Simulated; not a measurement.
Final energies of InCl in kcal/mol relative to the state "singlet", each level at its own relaxed geometry (unnamed code in def2-TZVP with def2 ECPs; correlated levels with the program's default frozen cores; open shells unrestricted; singlets unrestricted at r2SCANh, unrestricted at CAM-B3LYP, restricted at MP2, restricted at CCSD(T)). Multiplicity 5 is not shown (unconverged, doubtful, dissociated or too high). These are local relaxations, not a global search.

The multiplicity alone is fixed; the levels may sit in different spatial states of the open shells.

CCSD(T) started from a stationary point reached with r2SCANh/def2-TZVP with def2 ECPs; MP2 started from a stationary point reached with r2SCANh/def2-TZVP with def2 ECPs, and so inherits that basin.

The structure taken as zero, at frozen-core CCSD(T)/def2-TZVP with def2 ECPs:

```xyz
2

In    -0.7418    -0.6336    -0.7062
Cl     0.7418     0.6336     0.7062
```
Charge 0, spin multiplicity 1.

```json
[
 {"state": "singlet", "ends at CCSD(T) as": "bonds of the start (C∞v)", "r2SCANh": "0.0", "CAM-B3LYP": "0.0", "MP2": "0.0", "CCSD(T)": "0.0"},
 {"state": "triplet", "ends at CCSD(T) as": "bonds of the start (C∞v)", "r2SCANh": "77.0", "CAM-B3LYP": "82.3", "MP2": "82.2", "CCSD(T)": "79.8"}
]
```

Frozen orbitals beyond the core potentials: 9. Spin–orbit coupling is left out, which matters for heavy atoms.
